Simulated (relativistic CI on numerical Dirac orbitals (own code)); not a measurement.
# Ds⁶³⁺: sensitivity of the levels to the model

Base calculation: Dirac-Coulomb-Breit CI, orbitals from a KLI potential per configuration, model QED, unscaled Slater integrals.

Configuration list (outside the closed core [Ar] 3d10): 4s2 4p6 4d10 4f, 4s2 4p6 4d9 4f2, 4s2 4p5 4d10 4f2, 4s2 4p6 4d10 5s, 4s2 4p4 4d10 4f3, 4s2 4p6 4d10 5p, 4s 4p6 4d10 4f2, 4s2 4p6 4d9 4f 5s, 4s2 4p6 4d8 4f2 5s, 4s2 4p6 4d10 5d, 4s2 4p6 4d9 5s2, 4s2 4p6 4d9 4f 5p, 4s2 4p6 4d10 5f, 4p6 4d10 4f3, 4s2 4p6 4d9 5s 5p, 4s2 4p6 4d10 5g. Levels of other configurations are missing.

The lowest level and the first level of each name with at least 55 % of one term (blank where a level has no safe partner in the second run):

```
                  Level  Base (eV)  Shift (eV)
4s2 4p6 4d10 4f 2F°_5/2      0.000       0.000
4s2 4p6 4d10 4f 2F°_7/2     42.360       0.000
 4s2 4p6 4d9 4f2 4F_3/2    375.424      +0.239
4s2 4p6 4d9 4f2 4K_15/2    419.310      +0.239
4s2 4p6 4d9 4f2 2L_17/2    426.984      +0.239
 4s2 4p6 4d9 4f2 2D_3/2    428.599      +0.239
4s2 4p6 4d9 4f2 2K_15/2    441.638      +0.239
4s2 4p6 4d9 4f2 2I_13/2    443.666      +0.239
4s2 4p6 4d9 4f2 4K_17/2    461.367      +0.239
```

At this charge energies of transitions that change n are usually good to better than 1 %, and those within a shell (Δn = 0) to a few per cent.

Task: One thing was changed in a second run, which moved the levels as shown. Which?
A. QED terms removed
B. P86 correlation estimate
C. Breit term removed
D. configuration mixing switched off

Result: B. P86 correlation estimate. A correlation estimate moves all levels of a configuration together before mixing; mixed levels move by a weighted share.

LS names give the leading component of a level, which can be under half, so a name can repeat, a term be missing and a line seem to break the LS rules.

Of two timed runs behind this, the shorter took 2.8 s of wall time and the longer 2.9 s, on one thread (processor not recorded).
